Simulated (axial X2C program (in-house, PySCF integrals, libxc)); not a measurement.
**Spin–orbit effects down a group: molecules with Li, MP2**

All values come from calculations with an in-house all-electron X2C program for linear molecules (integrals from PySCF), spin-free (one-electron X2C) or two-component (2c: spin–orbit coupling with atomic mean-field Coulomb and Gaunt terms, which also bring small scalar terms), in Dyall basis sets with cores contracted in-house; open shells are unrestricted.

Basis sets: Cs dyall-cv3z, Fr dyall-cv3z, H dyall-v3z, K dyall-cv3z, Li dyall-cv3z, Na dyall-cv3z, Rb dyall-cv3z. Frozen shells (counts by l): LiH Li 1s, H none, 2 electrons correlated; LiNa Na 1s, Li 1s, 10 electrons correlated; LiK K 2s1p, Li 1s, 10 electrons correlated; LiRb Rb 3s2p1d, Li 1s, 10 electrons correlated; LiCs Cs 4s3p2d, Li 1s, 10 electrons correlated; LiFr Fr 5s4p3d1f, Li 1s, 10 electrons correlated. Where the outer core of a metal is frozen, bonds come out longer and ionisation energies lower. Frozen cores can differ along the series, which adds to the trend.

```csv
molecule,spin-free state,Re (Å),ωe (cm⁻¹),De (eV),2c state,Re 2c (Å),ωe 2c (cm⁻¹),De 2c (eV)
LiH,"M_S = 0, Λ = 0",1.600,1425.6,2.23,Ω = 0,1.600,1425.6,2.23
LiNa,"M_S = 0, Λ = 0",2.918,256.6,0.61,Ω = 0,2.918,256.6,0.61
LiK,"M_S = 0, Λ = 0",3.339,214.4,0.51,Ω = 0,3.339,214.4,0.51
LiRb,"M_S = 0, Λ = 0",3.486,198.2,0.48,Ω = 0,3.485,198.2,0.48
LiCs,"M_S = 0, Λ = 0",3.706,186.1,0.47,Ω = 0,3.705,186.2,0.47
LiFr,"M_S = 0, Λ = 0",3.698,185.9,0.43,Ω = 0,3.688,187.0,0.44
```

Q: Work out the shifts from the spin-free to the two-component result.

A: 

```
molecule  2c state  ΔRe (Å)  Δωe (cm⁻¹)  ΔDe (eV)
     LiH     Ω = 0    0.000         0.0      0.00
    LiNa     Ω = 0    0.000         0.0      0.00
     LiK     Ω = 0    0.000         0.0      0.00
    LiRb     Ω = 0   -0.001         0.0      0.00
    LiCs     Ω = 0   -0.001         0.1      0.00
    LiFr     Ω = 0   -0.010         1.1      0.01
```

Shifts of one unit in the last digit are rounding.

Each entry is the lowest single determinant of a limited PBE0 search at one distance. De goes to single-determinant-based atoms at the same level (for ions the charge split of lowest energy) and is withheld (n/a) where an atom does not fit its ground term or J level. Main or longest-lived isotopes.

Cost: 12 timed runs behind this (inputs of 2 atoms) took 0.17 to 5.8 s of wall time each (median 1.9 s), on one thread of various Arm Neoverse and Intel Xeon processors. The hosts were shared with other jobs.
